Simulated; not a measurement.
Results of a calculation; reference values are marked as such.
Fractional charge and spin in the 6p shell of radium: the spin-up occupation runs from 2 to 3 and the spin-down occupation from 2 to 3; the fullest corner is Ra+, [Hg] 7s(up 0.5, down 0.5) 6p(up 3, down 3). Level of theory: scalar-relativistic Kohn-Sham, r2SCAN, spin-polarised, spherical densities, finite nucleus; meta-GGA in the generalised Kohn-Sham scheme; Fermi nuclear charge, rms radius of each element as measured or else 0.836 A^(1/3) + 0.57 fm (a radial shooting solver on a logarithmic mesh with Libxc functionals). Energy (eV) above the fullest corner. The planes named below are the two flat planes that join the four corners, with an edge along up + down = one added electron.

\begin{tabular}{lrrr}
down \ up & 2 & 2.5 & 3 \\ \hline
2 & 64.910 & 44.869 & 27.249 \\
2.5 & 44.869 & 27.516 & 12.501 \\
3 & 27.249 & 12.501 & 0.000 \\
\end{tabular}

Corners above the fullest one (they belong to Ra2+ and the next ion): (up 3, down 2) 27.249 eV, (up 2, down 3) 27.249 eV, (up 2, down 2) 64.910 eV. With half an added electron in each spin the energy lies 0.267 eV from the planes, and with half an added electron in spin up alone -1.210 eV. The planes are only a guide here: the flat-plane condition holds for ground states with one frontier orbital, while this shell lies below other occupied shells, so the corners above the fullest one are inner-hole states and not the ground states of those ions.

Timing: 6 timed runs behind this took 0.29 to 4 s of wall time each (median 0.3 s), on one thread (processor not recorded).
